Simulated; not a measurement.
A nudged elastic band was laid between two geometries of C$_{3}$H$_{7}$FSSi (13 atoms, charge 0, multiplicity 1).

All numbers below come from an electronic-structure code, RKS r2SCAN-D4/6-31G*.

- movable images: 5
- climbing image: yes
- spring: 5.0 eV/Å²
- optimiser: quadratic models (default)
- start path: through a guess of the saddle point
- force threshold: 0.05 eV/Å
- iteration limit: 55
- end points: relaxed

Initial state:

```xyz
13
Properties=species:S:1:pos:R:3
C -0.892 1.329 1.036
C 0.182 0.322 1.249
F 0.805 0.542 2.434
C 0.596 -0.703 0.489
Si -0.057 -1.210 -1.164
S 1.431 -1.026 -2.713
H -1.413 1.174 0.089
H -0.463 2.339 1.052
H -1.619 1.276 1.857
H 1.427 -1.280 0.898
H -0.382 -2.660 -1.198
H -1.277 -0.426 -1.501
H 1.681 0.287 -2.514
```

Final state:

```xyz
13
Properties=species:S:1:pos:R:3
C -0.850 1.436 1.291
C 0.162 0.351 1.400
F 0.985 0.578 2.461
C 0.349 -0.745 0.644
Si -0.790 -1.188 -0.806
S 1.123 -0.803 -2.447
H -1.522 1.264 0.445
H -0.351 2.408 1.173
H -1.442 1.490 2.214
H 1.172 -1.384 0.970
H -0.300 -2.635 -0.933
H 0.567 -1.285 -3.579
H 0.917 0.479 -2.818
```

Q: What changes between the two ends?

A: Bonds broken: Si5–H12. Bonds formed: S6–H12.

Q: Give the energies along the band, and the barrier.

A: It converged. The highest image is number 4 of 0 to 6, 2.73 eV above the first end and 0.34 eV above the last; the last end lies 2.40 eV above the first. Neighbouring images differ by up to 1.6 eV, so the band resolves the path poorly. A vibrational analysis at the climbing image gives one clearly imaginary mode, 276i cm⁻¹: a first-order saddle point. The orbitals stay closed-shell, which can raise the energy where a bond breaks towards radicals; this wasn't checked here.

```
image  path coordinate (Å)  energy (eV)  Si5–H12 (Å)  S6–H12 (Å)
    0                 0.00         0.00         1.49        3.03
    1                 0.61         0.01         1.49        3.00
    2                 1.22         0.29         1.48        2.67
    3                 1.82         1.87         1.49        2.08
    4                 2.43         2.73         1.76        1.52
    5                 3.78         2.42         3.08        1.35
    6                 5.13         2.40         3.09        1.35
```

Q: What is the geometry of the highest image?

A: 
```xyz
13
Properties=species:S:1:pos:R:3
C -0.806 1.379 1.024
C 0.179 0.300 1.303
F 0.937 0.609 2.381
C 0.403 -0.859 0.655
Si -0.599 -1.420 -0.805
S 1.079 -0.676 -2.818
H -1.451 1.119 0.180
H -0.280 2.317 0.803
H -1.425 1.560 1.912
H 1.204 -1.479 1.063
H -0.096 -2.824 -1.015
H -0.375 -0.623 -2.363
H 1.250 0.560 -2.304
```

The band took 20 iterations and roughly 14 core-minutes.

Time of the run: 7.1 min on 2 threads of Intel(R) Xeon(R) Platinum 8259CL CPU @ 2.50GHz (Skylake/Cascade Lake), with other jobs on the host, peak memory 0.23 GiB.
